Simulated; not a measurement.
All-electron atom: Zr III in [Kr] 4d2 (the NIST ground configuration).

All-electron calculation, scalar-relativistic Kohn-Sham, PBE, spin-polarised, spherical densities, finite nucleus; open shells are filled with parallel spins first (spin-orbit coupling, left out, can overturn this in heavy ions); Fermi nuclear charge, rms radius 4.2694 fm. Program: a radial shooting solver on a logarithmic mesh with Libxc functionals.

Energy parts (Ry):
total: -7195.55870
kinetic: 7398.48689
electron-nucleus: -17285.54678
Hartree: 2918.70408
exchange-correlation: -227.20289

Orbitals (lengths in bohr, moments of r in powers of bohr; <r^-3> diverges for s and p1/2):
orbital  occ.  eigenvalue (Ry)  <r^-3>      <r^4>
1s up       1        -1311.161       -  8.872e-06
1s down     1        -1311.162       -  8.872e-06
2s up       1        -182.5956       -   0.001674
2s down     1        -182.5833       -   0.001674
2p up       3        -162.9458    2153   0.001202
2p down     3        -162.9369    2154   0.001202
3s up       1        -30.81586       -    0.09048
3s down     1        -30.80944       -    0.09045
3p up       3        -24.41408   346.3     0.1019
3p down     3        -24.40696   346.2     0.1018
3d up       5        -13.90875   45.04     0.1218
3d down     5        -13.89746   45.03     0.1214
4s up       1         -5.10316       -      4.263
4s down     1         -5.02065       -      4.173
4p up       3         -3.48814   44.74      7.287
4p down     3         -3.39120   45.71      7.140
4d up       2         -1.31838   2.878      41.34
4d down     0         -1.20331   2.921      42.10
5s up       0         -1.20997       -      185.1
5p up       0         -0.88173   5.861      379.5

The highest occupied level is 4d up at -17.937 eV. The electron density at the nucleus is 7.609e+04 e/bohr^3 (large components only). The density falls to 0.001 e/bohr^3 at r = 3.63 bohr. For comparison, the ionisation energy in NIST's Atomic Spectra Database is 23.170 eV (semi-empirical). In exact Kohn-Sham theory the highest level is minus the ionisation energy, but local and semilocal functionals leave it too shallow, through self-interaction and a potential that decays too fast; potentials with the right tail come closer. The spin density at the nucleus is -1.724 e/bohr^3 (1s 0.001, 2s -0.295, 3s 0.199, 4s -1.629).

Time and hardware: the calculation behind this took 0.2 s on one thread (processor not recorded).
